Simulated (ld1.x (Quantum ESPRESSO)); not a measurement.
## At (Z = 85) ultrasoft: all-electron and pseudo phase curves

```json
{
 "Element": "At (Z = 85)",
 "Generator": "ld1.x (Quantum ESPRESSO) 7.5",
 "Type": "ultrasoft",
 "Functional": "PBEsol",
 "Relativity": "scalar-relativistic",
 "Frozen core": "[Xe] 4f14 5d10",
 "Valence charge": "7",
 "Reference configuration": "6s2 6p3 (charge +2)",
 "Partial waves": "6s (bound): rcut 1.80, rcutus 1.90 bohr; 6s channel at -1.45 Ry: rcut 1.80, rcutus 1.90 bohr; 6p (bound): rcut 1.70, rcutus 2.25 bohr; 6p channel at 3.1 Ry: rcut 1.70, rcutus 2.25 bohr; 6d channel at 0.2 Ry: rcut 1.65, rcutus 2.25 bohr; 6d channel at 1.6 Ry: rcut 1.65, rcutus 2.25 bohr",
 "Local potential": "all-electron potential smoothed inside 2.05 bohr (lloc = -1)",
 "Core correction": "Bessel-smoothed model core, default radius (core density twice the valence density)",
 "Augmentation charge": "PSQ, inside the norm-conserving radii"
}
```

The phase is arctan(r·u′/u) with u = r·R(r), unwrapped; energies in Ry, scanned from -5 to 5 Ry. A pole is an energy at which the radial function vanishes at the test radius. The pseudo phase is shifted by a multiple of π to meet the all-electron one at the reference energy, and phase errors are pseudo minus all-electron; the curves can meet again beyond the range given. Levels narrower than the energy grid can be missing from the lists of poles.

```json
{"channel": "s", "radius (bohr)": "2.46", "reference energy (Ry)": "-2.74", "poles, all-electron": "-1.64", "poles, pseudo": "-1.64, 2.62", "unbroken range about the reference energy with phases within 0.05 rad": "below 1.9", "phase error 1 Ry above the reference energy (rad)": "+0.000"}
{"channel": "p", "radius (bohr)": "2.46", "reference energy (Ry)": "-1.70", "poles, all-electron": "0.38", "poles, pseudo": "0.37", "unbroken range about the reference energy with phases within 0.05 rad": "below 4.7", "phase error 1 Ry above the reference energy (rad)": "-0.000"}
{"channel": "d", "radius (bohr)": "2.46", "reference energy (Ry)": "0.20", "poles, all-electron": "-4.22, 3.47", "poles, pseudo": "-0.20, 3.54", "unbroken range about the reference energy with phases within 0.05 rad": "above -0.1", "phase error 1 Ry above the reference energy (rad)": "+0.000"}
```

Phases in the d channel:

```tsv
E (Ry)	all-electron	pseudo
-5.00	1.308	1.365
-4.48	0.972	1.351
-3.96	-1.717	1.333
-3.44	-1.788	1.310
-2.92	-1.831	1.280
-2.40	-1.879	1.238
-1.88	-1.943	1.176
-1.36	-2.046	1.073
-0.84	-2.242	0.875
-0.32	-2.699	0.393
0.20	-3.581	-3.581
0.72	-4.171	-4.170
1.24	-4.416	-4.416
1.76	-4.539	-4.539
2.28	-4.612	-4.612
2.80	-4.663	-4.662
3.32	-4.702	-4.699
3.84	-4.735	-4.729
4.36	-4.765	-4.756
4.88	-4.795	-4.780
```

Time and hardware: the calculation behind this took 3.3 s on one thread (processor not recorded).
